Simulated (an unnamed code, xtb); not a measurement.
**Relative energy of two structures of GaGeH5N**

Structure I: a doublet given by its coordinates. Structure II: `[NH2][GaH][GeH2]`, a doublet. Both are isolated molecules in the gas phase, relaxed with B3LYP-D3(BJ)/def2-SVP; the shapes shown needn't be the lowest conformers.

I (Å):

```yaml
atoms:
  - { symbol: Ga, position_ang: [0.6248, -1.1809, -0.5773] }
  - { symbol: Ge, position_ang: [1.3138, -2.9857, 1.2777] }
  - { symbol: N, position_ang: [0.0952, -1.2891, 1.3624] }
  - { symbol: H, position_ang: [-0.8925, -1.4936, 1.5179] }
  - { symbol: H, position_ang: [0.3874, -0.5468, 1.9974] }
  - { symbol: H, position_ang: [1.7604, -0.1356, -0.8085] }
  - { symbol: H, position_ang: [-0.5500, -1.6541, -1.4894] }
  - { symbol: H, position_ang: [2.4905, -2.1861, 2.0052] }
```

Close contacts (Å): Ga1–Ge2 2.68, Ga1–N3 2.01, Ge2–N3 2.09, Ga1–H6 1.56, Ga1–H7 1.56, Ge2–H8 1.60, N3–H4 1.02, N3–H5 1.02.

II (Å):

```tsv
atom	x (Å)	y (Å)	z (Å)
Ga	0.2162	-1.5335	0.0352
Ge	2.5828	-1.1936	0.3835
N	-0.8666	-1.3011	1.4831
H	-1.8771	-1.3939	1.4524
H	-0.5357	-1.1426	2.4291
H	-0.4686	-1.7806	-1.3518
H	3.1653	-1.3896	1.8072
H	3.5812	-1.8037	-0.6311
```

Energies in hartree; the thermal terms are from B3LYP-D3(BJ)/def2-SVP harmonic frequencies (ideal gas, rigid rotor, one conformer each, 298.15 K, 1 atm) and include the zero-point energy:

```
                               I            II
E, CCSD(T)/def2-SVP  −4056.049822  −4056.058170
    E, MP2/def2-SVP  −4056.012201  −4056.023599
  E, MP2/def2-TZVPP  −4056.674770  −4056.687890
  zero-point energy      0.046982      0.045864
       H(298 K) − E      0.053935      0.053679
       G(298 K) − E      0.015926      0.013863
```

**Question.** Correct the CCSD(T) difference for the basis set by the MP2 change, then work out ΔE, ΔE₀, ΔH and ΔG for I → II in kJ/mol (1 Eh = 2625.50 kJ/mol) and the equilibrium ratio [II]/[I].

**Answer.** 1. Differences II − I: CCSD(T) −0.008348, MP2 in the small set −0.011398, MP2 in the large set −0.013120 Eh.
2. ΔE = −0.008348 + (−0.013120 − (−0.011398)) = −0.010070 Eh = −26.44 kJ/mol.
3. ΔE₀ = ΔE + ΔZPE = −0.010070 + (−0.001118) Eh = −29.37 kJ/mol.
4. ΔH = ΔE + (−0.000256) Eh = −27.11 kJ/mol.
5. ΔG = ΔE + (−0.002063) Eh = −31.86 kJ/mol, so ΔS = (ΔH − ΔG)/T = +15.9 J/(mol K).
6. kT = 0.9442 mEh, so K = [II]/[I] = exp(−ΔG/kT) = exp(+12.85) ≈ 3.8 × 10^5.

Structure II is favoured at this temperature. An error of 4 kJ/mol in ΔG would change K by a factor of 5. GFN2-xTB, HF/STO-3G, r2SCAN-D4/def2-SVP gave ΔE the other sign. Mirror images and further conformers aren't counted.

Other levels gave ΔE = +11.0 (GFN2-xTB); +192.7 (HF/STO-3G, GFN2-xTB geometries); +35.0 (r2SCAN-D4/def2-SVP, GFN2-xTB geometries); −6.7 (B3LYP-D3(BJ)/def2-SVP); −36.7 (HF/def2-SVP); −29.9 (MP2/def2-SVP); −21.9 (CCSD(T)/def2-SVP) kJ/mol. Open shells are spin-unrestricted. The correlated steps freeze 19 core orbitals; the filled d shell of Ga and Ge is correlated, in a basis made for valence electrons. Programs: unnamed code, xtb 6.7.1.

Wall time of the runs with 8 atoms in the input: unnamed code (12 runs), 2.7 s to 2 min each. They ran on 2 threads of Intel Xeon Platinum 8488C (Sapphire Rapids). The hosts were shared, and the unnamed code was a development build.
